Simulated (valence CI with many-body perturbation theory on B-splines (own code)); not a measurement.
Values are calculated unless marked as measured or tabulated.
Es⁹²⁺: magnetic and hyperfine properties of the levels

Level of theory: relativistic CI+MBPT: five valence electrons over a frozen Dirac-Fock core [He], radial functions for each j: 9 s, 9 p, 8 d, 6 f, 3 g, 1 h, with the one-electron correlation potential Σ1, the two-electron term Σ2, the three-electron term Σ3, Breit, model QED; selected CI, second order for the rest (own B-spline code, finite nucleus).

No measured spectrum was set against this ion. As an estimate, large intervals hold to a few tenths of a per cent, small ones and those within an open d or f shell to about a per cent. Among the levels kept, up to 1500 cm⁻¹ of a level comes from second order outside the variational space, and about a tenth of that is noise between levels of different J, which matters for small intervals.

A/g_I is the dipole constant over the nuclear g factor μ/I (μ in nuclear magnetons, uniformly magnetised nucleus), B/Q the quadrupole constant per barn. Both hold the static response of the core; the bare values leave it out. Large factors of s and p1/2 electrons are usually good to 5 to 10 %; those of open d and f shells near neutrality can be off by tens of per cent, and small factors of p3/2, d and f electrons come from cancelling terms and can be off by a factor of two or in sign, in half-filled shells by more. B is blank for J = 1/2, where it vanishes, and for nearly pure S terms. Energies count from the lowest level.

Levels are named by their leading jj configuration (3d3/2^4 stands for four electrons in 3d with j = 3/2), which in mixed levels can hold well under half, so a name can repeat and another be missing. Letters in brackets count levels of one name in rising energy.

```tsv
Level	E (eV)	g	A/g_I (MHz)	A/g_I bare	B/Q (MHz/b)	B/Q bare
(2s^2 2p1/2^2 2p3/2) J=3/2	0	1.272	2170000	2210000	4550000	4550000
(2s^2 2p1/2 2p3/2^2) J=3/2	5715	1.408	-5240000	-5170000	117000	117000
(2s^2 2p1/2 2p3/2^2) J=5/2	5733	1.127	9620000	9640000	-6120	-6130
(2s^2 2p1/2 2p3/2^2) J=1/2	5823	0.564	3.93e+07	3.93e+07		
(2s 2p1/2^2 2p3/2^2) J=5/2	6279	1.400	2.34e+07	2.32e+07	280000	280000
(2s 2p1/2^2 2p3/2^2) J=1/2	6443	1.919	1.08e+08	1.07e+08		
(2s 2p1/2^2 2p3/2^2) J=3/2	6445	1.140	-1.91e+07	-1.88e+07	-238000	-238000
(2s^2 2p3/2^3) J=3/2	11565	1.263	2210000	2250000	-4690000	-4700000
(2s 2p1/2 2p3/2^3) J=3/2 [a]	12046	1.568	2.33e+07	2.31e+07	-3580000	-3590000
(2s 2p1/2 2p3/2^3) J=5/2	12088	1.250	3.09e+07	3.07e+07	-4900000	-4900000
(2s 2p1/2 2p3/2^3) J=1/2	12206	1.302	-4.58e+07	-4.53e+07		
(2s 2p1/2 2p3/2^3) J=3/2 [b]	12207	0.958	201000	355000	-1720000	-1720000
(2p1/2^2 2p3/2^3) J=3/2	12830	1.268	2090000	2180000	-4600000	-4600000
(2s^2 2p1/2^2 3s) J=1/2	15443	1.965	3.13e+07	3.10e+07		
(2s^2 2p1/2^2 3p1/2) J=1/2	15614	0.624	1.20e+07	1.20e+07		
(2s^2 2p1/2^2 3p3/2) J=3/2	17316	1.306	669000	687000	1470000	1470000
(2s^2 2p1/2^2 3d3/2) J=3/2	17442	0.770	383000	383000	270000	271000
(2s^2 2p1/2^2 3d5/2) J=5/2	17831	1.174	129000	128000	263000	264000
(2s 2p3/2^4) J=1/2	17971	1.878	1.09e+08	1.08e+08		
(2p1/2 2p3/2^4) J=1/2	18601	0.564	3.96e+07	3.94e+07		
(2s^2 2p1/2 2p3/2 3s) J=3/2 [a]	21196	1.626	4130000	4110000	3000000	3000000
(2s^2 2p1/2 2p3/2 3s) J=1/2	21211	1.268	-2.00e+07	-1.98e+07		
(2s^2 2p1/2 2p3/2 3s) J=5/2	21212	1.267	1.55e+07	1.55e+07	4530000	4540000
(2s^2 2p1/2 2p3/2 3s) J=3/2 [b]	21224	0.909	9170000	9220000	2560000	2560000
(2s^2 2p1/2 2p3/2 3p1/2) J=1/2	21362	1.711	-1.35e+07	-1.34e+07		
(2s^2 2p1/2 2p3/2 3p1/2) J=3/2 [a]	21367	1.091	7310000	7320000	903000	904000
(2s^2 2p1/2 2p3/2 3p1/2) J=5/2	21376	1.001	1.17e+07	1.17e+07	4510000	4520000
(2s^2 2p1/2 2p3/2 3p1/2) J=3/2 [b]	21458	1.267	3450000	3480000	4590000	4590000
(2s 2p1/2^2 2p3/2 3s) J=5/2	21702	1.542	2.93e+07	2.91e+07	4580000	4590000
(2s 2p1/2^2 2p3/2 3s) J=3/2 [a]	21749	1.371	3.27e+07	3.24e+07	2390000	2400000
(2s 2p1/2^2 2p3/2 3s) J=1/2	21850	0.812	-4.31e+07	-4.25e+07		
(2s 2p1/2^2 2p3/2 3s) J=3/2 [b]	21868	1.347	-1.04e+07	-1.02e+07	3290000	3300000
(2s 2p1/2^2 2p3/2 3p1/2) J=5/2	21885	1.276	2.54e+07	2.52e+07	4540000	4540000
(2s 2p1/2^2 2p3/2 3p1/2) J=3/2 [a]	21888	1.600	3.24e+07	3.22e+07	3160000	3160000
(2s 2p1/2^2 2p3/2 3p1/2) J=1/2	22020	1.255	-3.66e+07	-3.61e+07		
(2s 2p1/2^2 2p3/2 3p1/2) J=3/2 [b]	22020	0.941	-1.26e+07	-1.24e+07	2490000	2490000
(2s^2 2p1/2^2 4s) J=1/2	22638	1.981	1.27e+07	1.26e+07		
(2s^2 2p1/2^2 4p1/2) J=1/2	22706	0.643	4960000	4940000		
(2s^2 2p1/2 2p3/2 3p3/2) J=5/2 [a]	23053	1.388	-3890000	-3840000	5010000	5020000
(2s^2 2p1/2 2p3/2 3p3/2) J=1/2 [a]	23057	1.539	-1.12e+07	-1.12e+07
```

Cost: the calculation behind this took 3 min (wall time) on one thread of Arm Neoverse V1. The host was shared with other jobs.
